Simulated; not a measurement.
Values are calculated unless marked as measured or tabulated.
Valence configurations of Bk I (all share [Rn]). Code: a radial shooting solver on a logarithmic mesh with Libxc functionals. Model: Dirac Kohn-Sham, PBE, spin-unpolarised, spherical densities, finite nucleus; open shells are shared between the two j in proportion to 2j + 1; Fermi nuclear charge, rms radius 5.82 fm (estimated from 0.836 A^(1/3) + 0.57 fm). Order these by energy: 5f8 7s2 7p1; 5f9 7p2; 5f9 7s2; 5f8 6d1 7s2; 5f6 7s2 7p3; 5f9 6d1 7s1; 5f9 7s1 7p1; 5f9 6d0.5 7s1.5; 5f7 7s2 7p2.

Answer. From the lowest, in eV above it: 5f9 7s2 0.000; 5f9 6d0.5 7s1.5 1.502; 5f9 6d1 7s1 3.007; 5f9 7s1 7p1 3.117; 5f8 6d1 7s2 3.984; 5f8 7s2 7p1 5.165; 5f9 7p2 6.480; 5f7 7s2 7p2 16.104; 5f6 7s2 7p3 33.289. NIST lists [Rn] 5f9 7s2 as the ground configuration; this level of theory agrees among the configurations tried. The energies are those of spherical spin-averaged densities, not of single terms. No valid solution was reached for [Rn] 5f10 7s1.

Time and hardware: 10 timed runs behind this (1 unconverged or failed) lasted 0.2 to 1.1 s of wall time each (median 0.21 s), on one thread (processor not recorded).
